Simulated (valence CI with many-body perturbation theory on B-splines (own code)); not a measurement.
## E1 transitions of Fm⁹²⁺

Level of theory: configuration interaction combined with many-body perturbation theory (CI+MBPT): six valence electrons over a frozen Dirac-Fock core [He], a basis of 9 s, 9 p, 8 d, 6 f, 3 g, 1 h functions for each j, with the one-electron correlation potential Σ1, the two-electron term Σ2, the three-electron term Σ3, Breit, model QED; selected CI, second order for the rest, scaled by the run's own slope (own B-spline code, finite nucleus).

No measured spectrum was set against this ion. As an estimate, large intervals hold to a few tenths of a per cent, small ones and those within an open d or f shell to about a per cent. Among the levels kept, up to 2400 cm⁻¹ of a level comes from second order outside the variational space, and about a tenth of that is noise between levels of different J, which matters for small intervals.

Lines 51 to 100 of 213 in falling wavelength, among levels below 22674 eV, chosen from the strongest by gf and those to the six lowest levels. Wavelengths and rates use the calculated energies. Electric multipoles are in the length gauge with retardation, E1 and E2 with the static RPA response of the core. Weak lines are less certain than strong ones. Lines between different terms over intervals too small for the method are left out, as are lines whose strength nearly cancels. The highest levels of a list are the least certain.

Levels are named by their leading jj configuration (3d3/2^4 stands for four electrons in 3d with j = 3/2), which in mixed levels can hold well under half, so a name can repeat and another be missing. Letters in brackets count levels of one name in rising energy.

```tsv
λ vac (Å)	Upper	Lower	A (s⁻¹)	S (a.u.) with core polarisation	S without
21.44	(2s 2p1/2^2 2p3/2^2 3s) J=3	(2s^2 2p1/2 2p3/2^2 3s) J=2 [a]	4.08e+10	1.39e-03	1.39e-03
21.34	(2s 2p1/2^2 2p3/2^2 3p1/2) J=2 [a]	(2s^2 2p1/2 2p3/2^2 3p1/2) J=3	8.36e+09	2.01e-04	2.01e-04
21.07	(2s 2p1/2^2 2p3/2^2 3p1/2) J=3	(2s^2 2p1/2 2p3/2^2 3p1/2) J=2 [a]	2.98e+10	9.61e-04	9.63e-04
21.03	(2s^2 2p1/2^2 2p3/2 3d5/2) J=3	(2s^2 2p1/2^2 2p3/2 3p3/2) J=3	1.78e+11	5.73e-03	5.73e-03
20.94	(2s 2p1/2^2 2p3/2^2 3p1/2) J=2 [a]	(2s^2 2p1/2 2p3/2^2 3p1/2) J=2 [a]	4.36e+10	9.89e-04	9.91e-04
20.90	(2s 2p1/2^2 2p3/2^2 3s) J=2 [a]	(2s^2 2p1/2 2p3/2^2 3s) J=2 [b]	3.44e+10	7.74e-04	7.76e-04
20.74	(2s 2p1/2^2 2p3/2^2 3p1/2) J=2 [a]	(2s^2 2p1/2 2p3/2^2 3p1/2) J=1 [a]	6.48e+10	1.43e-03	1.43e-03
20.34	(2s 2p1/2^2 2p3/2^2 3s) J=2 [a]	(2s^2 2p1/2 2p3/2^2 3s) J=1 [a]	4.90e+10	1.02e-03	1.02e-03
20.32	(2s^2 2p1/2^2 2p3/2 3d5/2) J=1	(2s^2 2p1/2^2 2p3/2 3p3/2) J=1	4.78e+11	5.94e-03	5.94e-03
19.54	(2s 2p1/2^2 2p3/2^2 3s) J=1 [a]	(2s^2 2p1/2 2p3/2^2 3s) J=1 [b]	8.45e+10	9.34e-04	9.35e-04
19.46	(2s 2p1/2^2 2p3/2^2 3s) J=1 [a]	(2s^2 2p1/2 2p3/2^2 3s) J=0	2.58e+10	2.82e-04	2.82e-04
19.03	(2s 2p1/2^2 2p3/2^3) J=2	(2s^2 2p1/2 2p3/2^3) J=2	7.82e+10	1.33e-03	1.33e-03
18.99	(2s 2p1/2^2 2p3/2^2 3p1/2) J=1 [a]	(2s^2 2p1/2 2p3/2^2 3p1/2) J=1 [b]	9.20e+10	9.33e-04	9.34e-04
18.99	(2s 2p1/2 2p3/2^4) J=1	(2s^2 2p3/2^4) J=0	9.20e+10	9.32e-04	9.33e-04
18.87	(2s 2p1/2^2 2p3/2^2 3p1/2) J=0	(2s^2 2p1/2 2p3/2^2 3p1/2) J=1 [b]	2.08e+11	6.91e-04	6.92e-04
18.65	(2s 2p1/2^2 2p3/2^2 3p1/2) J=1 [b]	(2s^2 2p1/2 2p3/2^2 3p1/2) J=2 [b]	7.12e+10	6.83e-04	6.84e-04
18.63	(2s 2p1/2^2 2p3/2^2 3p1/2) J=2 [b]	(2s^2 2p1/2 2p3/2^2 3p1/2) J=2 [b]	3.14e+10	5.02e-04	5.02e-04
18.61	(2s 2p1/2^2 2p3/2^3) J=2	(2s^2 2p1/2 2p3/2^3) J=1	8.52e+10	1.36e-03	1.36e-03
17.75	(2s 2p1/2^2 2p3/2^2 3s) J=0	(2s^2 2p1/2 2p3/2^2 3s) J=1 [b]	1.25e+11	3.45e-04	3.45e-04
17.00	(2s 2p1/2^2 2p3/2^2 3s) J=1 [b]	(2s^2 2p1/2 2p3/2^2 3s) J=2 [b]	1.29e+11	9.41e-04	9.42e-04
16.62	(2s 2p1/2^2 2p3/2^2 3s) J=1 [b]	(2s^2 2p1/2 2p3/2^2 3s) J=1 [a]	3.45e+10	2.35e-04	2.35e-04
16.58	(2s 2p1/2^2 2p3/2^2 3p1/2) J=2 [b]	(2s^2 2p1/2 2p3/2^2 3p1/2) J=3	1.87e+11	2.11e-03	2.11e-03
16.35	(2s 2p1/2^2 2p3/2^2 3p1/2) J=1 [b]	(2s^2 2p1/2 2p3/2^2 3p1/2) J=2 [a]	8.98e+10	5.81e-04	5.82e-04
16.34	(2s 2p1/2^2 2p3/2^2 3p1/2) J=2 [b]	(2s^2 2p1/2 2p3/2^2 3p1/2) J=2 [a]	2.11e+10	2.27e-04	2.27e-04
16.33	(2s 2p1/2^2 2p3/2^2 3s) J=2 [b]	(2s^2 2p1/2 2p3/2^2 3s) J=3	1.43e+11	1.54e-03	1.54e-03
16.23	(2s 2p1/2^2 2p3/2^2 3p1/2) J=1 [b]	(2s^2 2p1/2 2p3/2^2 3p1/2) J=1 [a]	3.82e+10	2.41e-04	2.42e-04
15.93	(2s 2p1/2^2 2p3/2^2 3s) J=2 [b]	(2s^2 2p1/2 2p3/2^2 3s) J=2 [a]	3.53e+10	3.52e-04	3.52e-04
15.83	(2p1/2^2 2p3/2^4) J=0	(2s 2p1/2 2p3/2^4) J=1	6.52e+11	1.28e-03	1.28e-03
15.78	(2s 2p1/2^2 2p3/2^3) J=1	(2s^2 2p1/2 2p3/2^3) J=2	2.27e+11	1.32e-03	1.32e-03
15.49	(2s 2p1/2^2 2p3/2^3) J=1	(2s^2 2p1/2 2p3/2^3) J=1	5.16e+10	2.84e-04	2.84e-04
6.487	(2s^2 2p1/2^2 2p3/2 3d3/2) J=2	(2s^2 2p1/2^2 2p3/2 3p1/2) J=1	1.26e+13	8.52e-03	8.52e-03
6.484	(2s^2 2p1/2^2 2p3/2 3d3/2) J=2	(2s^2 2p1/2^2 2p3/2 3p1/2) J=2	1.25e+13	8.39e-03	8.39e-03
6.451	(2s^2 2p1/2^2 2p3/2 3d3/2) J=3	(2s^2 2p1/2^2 2p3/2 3p1/2) J=2	2.55e+13	2.37e-02	2.37e-02
6.437	(2s^2 2p1/2^2 2p3/2 3p3/2) J=1	(2s^2 2p1/2^2 2p3/2 3s) J=1	2.99e+13	1.18e-02	1.18e-02
6.428	(2s^2 2p1/2^2 2p3/2 3d3/2) J=1	(2s^2 2p1/2^2 2p3/2 3p1/2) J=1	2.14e+13	8.41e-03	8.41e-03
6.425	(2s^2 2p1/2^2 2p3/2 3d3/2) J=1	(2s^2 2p1/2^2 2p3/2 3p1/2) J=2	4.45e+12	1.75e-03	1.75e-03
6.396	(2s^2 2p1/2^2 2p3/2 3p3/2) J=3	(2s^2 2p1/2^2 2p3/2 3s) J=2	3.69e+13	3.33e-02	3.33e-02
6.390	(2s^2 2p1/2^2 2p3/2 3p3/2) J=1	(2s^2 2p1/2^2 2p3/2 3s) J=2	6.27e+12	2.42e-03	2.42e-03
6.390	(2s^2 2p1/2^2 2p3/2 3d3/2) J=0	(2s^2 2p1/2^2 2p3/2 3p1/2) J=1	2.63e+13	3.39e-03	3.39e-03
6.292	(2s^2 2p1/2^2 2p3/2 3p3/2) J=2	(2s^2 2p1/2^2 2p3/2 3s) J=1	1.98e+13	1.21e-02	1.21e-02
6.248	(2s^2 2p1/2^2 2p3/2 3p3/2) J=2	(2s^2 2p1/2^2 2p3/2 3s) J=2	1.97e+13	1.19e-02	1.19e-02
6.161	(2s^2 2p1/2^2 2p3/2 3p3/2) J=0	(2s^2 2p1/2^2 2p3/2 3s) J=1	4.18e+13	4.83e-03	4.83e-03
2.339	(2s^2 2p3/2^4) J=0	(2s 2p1/2^2 2p3/2^3) J=1	2.28e+12	1.44e-05	1.44e-05
1.974	(2s^2 2p1/2 2p3/2^2 3p1/2) J=2 [b]	(2s^2 2p1/2^2 2p3/2 3s) J=1	1.16e+12	2.21e-05	2.21e-05
1.884	(2s 2p1/2^2 2p3/2^2 3s) J=3	(2s^2 2p1/2^2 2p3/2 3s) J=2	7.60e+13	1.76e-03	1.76e-03
1.882	(2s 2p1/2^2 2p3/2^2 3p1/2) J=3	(2s^2 2p1/2^2 2p3/2 3p1/2) J=2	7.50e+13	1.73e-03	1.73e-03
1.881	(2s 2p1/2^2 2p3/2^2 3p1/2) J=2 [a]	(2s^2 2p1/2^2 2p3/2 3p1/2) J=1	6.73e+13	1.10e-03	1.11e-03
1.881	(2s 2p1/2^2 2p3/2^2 3p1/2) J=2 [a]	(2s^2 2p1/2^2 2p3/2 3p1/2) J=2	9.17e+12	1.51e-04	1.51e-04
1.873	(2s 2p1/2^2 2p3/2^2 3s) J=2 [a]	(2s^2 2p1/2^2 2p3/2 3s) J=1	4.37e+13	7.10e-04	7.10e-04
1.870	(2s 2p1/2^2 2p3/2^2 3s) J=2 [a]	(2s^2 2p1/2^2 2p3/2 3s) J=2	4.77e+13	7.69e-04	7.70e-04
```

The run behind this took 4.7 min (wall time) on one thread of Intel Xeon at 2.3 GHz. The host was shared with other jobs.
